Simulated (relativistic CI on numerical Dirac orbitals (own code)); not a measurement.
## Electric-dipole transitions in Ac LXXXI

Method of calculation: Dirac-Coulomb-Breit CI, separate exchange-only KLI orbitals for each configuration, a model potential for QED, unscaled Slater integrals (own radial code, finite nucleus).

CI space (outside the closed core 1s2): 2s²2p⁵, 2s2p⁶, 2s²2p⁴3s, 2s²2p⁴3p, 2p⁶3s, 2s²2p⁴3d, 2p⁶3p, 2p⁶3d, 2s2p⁵3s, 2s2p⁵3p, 2s2p⁵3d, 2s²2p⁴4s, 2s²2p⁴4p, 2s²2p⁴4d, 2s²2p⁴4f, 2s²2p³3s², 2s²2p³3s3p, 2s²2p⁴5s, 2s²2p³3s3d, 2s²2p⁴5p, 2s²2p³3p², 2s²2p⁴5d, 2s²2p⁴5f, 2s²2p⁴5g, 2s2p⁵4s, 2s²2p³3p3d, 2s2p⁵4p, 2s2p⁵4d, 2s2p⁴3s², 2s2p⁵4f, 2s²2p³3d², 2s2p⁴3s3p, 2s2p⁴3s3d, 2s2p⁴3p², 2s2p⁴3p3d, 2s2p⁵5s. Levels of other configurations are missing.

```csv
λ vac (nm),Lower,Upper,A (s⁻¹),E lower (eV),E upper (eV)
0.06810,2s²2p⁵ ²P°3/2 [1],2s²2p⁴4d ²D5/2 [105],1.51e+15,0.0,18206.7
0.07291,2s²2p⁵ ²P°1/2 [2],2s²2p⁴3d ²D3/2 [172],3.02e+15,3327.8,20333.9
0.07314,2s²2p⁵ ²P°3/2 [1],2s²2p⁴3d ²D3/2 [55],3.98e+15,0.0,16951.4
0.07317,2s²2p⁵ ²P°3/2 [1],2s²2p⁴3d ²F5/2 [54],3.01e+15,0.0,16944.7
0.07318,2s²2p⁵ ²P°3/2 [1],2s²2p⁴3d ²P1/2 [53],4.00e+15,0.0,16942.7
0.07328,2s2p⁶ ²S1/2 [3],2s2p⁵3d ²P°3/2 [185],3.54e+15,3977.0,20896.3
0.07590,2s²2p⁵ ²P°3/2 [1],2s2p⁵3p ²D5/2 [38],1.12e+15,0.0,16336.0
0.08943,2s²2p⁵ ²P°3/2 [1],2s²2p⁴3d ²D5/2 [25],2.17e+15,0.0,13864.2
0.08946,2s²2p⁵ ²P°1/2 [2],2s²2p⁴3d ²P1/2 [63],6.41e+15,3327.8,17186.5
0.08950,2s²2p⁵ ²P°1/2 [2],2s²2p⁴3d ²D3/2 [62],6.15e+15,3327.8,17180.4
0.08958,2s2p⁶ ²S1/2 [3],2s2p⁵3d ²P°3/2 [91],4.55e+15,3977.0,17818.0
0.08975,2s²2p⁵ ²P°3/2 [1],2s²2p⁴3d ²P3/2 [24],4.32e+15,0.0,13814.6
0.08976,2s²2p⁵ ²P°3/2 [1],2s²2p⁴3d ²D5/2 [23],3.71e+15,0.0,13813.6
0.09008,2s2p⁶ ²S1/2 [3],2s2p⁵3d ²P°1/2 [88],6.07e+15,3977.0,17741.1
0.09027,2s2p⁶ ²S1/2 [3],2s2p⁵3d ²D°3/2 [86],1.82e+15,3977.0,17711.6
0.21857,2s²2p⁴3p ²D°5/2 [8],2s²2p⁴4d ²F7/2 [96],2.22e+14,12426.4,18098.9
0.25732,2s²2p⁴3p ⁴D°7/2 [10],2s²2p⁴4d ⁴F9/2 [102],3.00e+14,13370.6,18188.9
0.25734,2s²2p⁴3p ²D°5/2 [11],2s²2p⁴4d ²F7/2 [103],2.33e+14,13371.2,18189.0
0.25789,2s²2p⁴3p ²P°3/2 [14],2s²2p⁴4d ²D5/2 [117],2.66e+14,13470.6,18278.2
0.26495,2s²2p⁴3d ²G7/2 [52],2s²2p⁴4f ²H°9/2 [232],5.89e+14,16918.4,21597.9
0.26533,2s²2p⁴3d ⁴D3/2 [15],2s²2p⁴4f ²F°5/2 [109],3.36e+14,13556.7,18229.5
0.26541,2s²2p⁴3d ²D3/2 [19],2s²2p⁴4f ²F°5/2 [118],5.81e+14,13640.5,18311.9
0.26543,2s²2p⁴3d ⁴D5/2 [17],2s²2p⁴4f ²F°5/2 [109],2.60e+14,13558.4,18229.5
0.26547,2s²2p⁴3d ²F7/2 [16],2s²2p⁴4f ²G°9/2 [107],5.87e+14,13556.9,18227.2
0.26548,2s²2p⁴3d ⁴D5/2 [17],2s²2p⁴4f ²G°7/2 [108],4.48e+14,13558.4,18228.6
0.26565,2s2p⁵3d ²F°7/2 [72],2s2p⁵4f ²G9/2 [267],5.81e+14,17466.6,22133.8
0.26565,2s²2p⁴3d ⁴F5/2 [51],2s²2p⁴4f ⁴G°7/2 [227],5.05e+14,16914.3,21581.5
0.27486,2s²2p⁴3d ⁴D7/2 [56],2s²2p⁴4f ⁴G°9/2 [237],5.80e+14,17111.8,21622.7
0.27489,2s2p⁵3d ⁴F°9/2 [83],2s2p⁵4f ⁴G11/2 [272],5.99e+14,17664.5,22174.9
0.27501,2s²2p⁴3d ²G9/2 [59],2s²2p⁴4f ²H°11/2 [240],6.03e+14,17131.2,21639.6
0.27523,2s²2p⁴3d ²F7/2 [21],2s²2p⁴4f ²G°9/2 [113],5.32e+14,13765.0,18269.7
0.27528,2s²2p⁴3d ⁴F9/2 [20],2s²2p⁴4f ⁴G°11/2 [112],6.03e+14,13765.0,18268.9
0.27567,2s2p⁵3d ²F°7/2 [89],2s2p⁵4f ²G9/2 [283],5.92e+14,17791.4,22289.0
0.27572,2s²2p⁴3d ²F5/2 [58],2s²2p⁴4f ⁴D°7/2 [239],5.17e+14,17129.6,21626.4
0.27602,2s²2p⁴3d ²F7/2 [61],2s²2p⁴4f ²G°9/2 [243],5.06e+14,17151.9,21643.8
0.27615,2s²2p⁴3d ²D5/2 [25],2s²2p⁴4f ²F°7/2 [119],5.99e+14,13864.2,18353.9
0.27807,2s²2p⁴3d ²P3/2 [24],2s²2p⁴4f ²D°5/2 [116],4.13e+14,13814.6,18273.4
0.27808,2s²2p⁴3d ²D5/2 [23],2s²2p⁴4f ²F°7/2 [114],4.52e+14,13813.6,18272.1
0.60183,2s²2p⁴4f ²G°9/2 [107],2s²2p⁴5g ²H11/2 [161],1.80e+14,18227.2,20287.4
0.60214,2s²2p⁴4f ²G°7/2 [108],2s²2p⁴5g ²H9/2 [162],1.57e+14,18228.6,20287.6
0.61038,2s²2p⁴4f ⁴G°11/2 [112],2s²2p⁴5g ⁴H13/2 [166],1.83e+14,18268.9,20300.1
0.61059,2s²2p⁴4f ²G°9/2 [113],2s²2p⁴5g ²H11/2 [167],1.68e+14,18269.7,20300.3
0.61090,2s²2p⁴4f ²F°7/2 [119],2s²2p⁴5g ²G9/2 [176],1.83e+14,18353.9,20383.4
0.61124,2s²2p⁴4f ²F°7/2 [114],2s²2p⁴5g ²G9/2 [168],1.56e+14,18272.1,20300.5
1.0958,2s²2p⁴3s ⁴P5/2 [4],2s²2p⁴3p ⁴D°7/2 [10],1.02e+13,12239.2,13370.6
```

Terms are leading LS components. Brackets give the number of a level in order of energy, since labels repeat. The list gives strong lines, with weight on those to low levels, without lines whose two gauges differ by over a factor of 2.5, among the lowest 349 of 1520 levels, so that lines to higher ones, which can be the strongest, are missing. Levels whose partners in the same complex of configurations lie outside the list can be far off, and so can their lines. Rates are taken at the computed energies, electric ones in the length gauge.

At this charge energies of transitions that change n are usually good to better than 1 %, and those within a shell (Δn = 0) to a few per cent.

LS names give the leading component of a level, which can be under half, so a name can repeat, a term be missing and a line seem to break the LS rules.

The calculation behind this needed 2.9 s on one thread (processor not recorded).
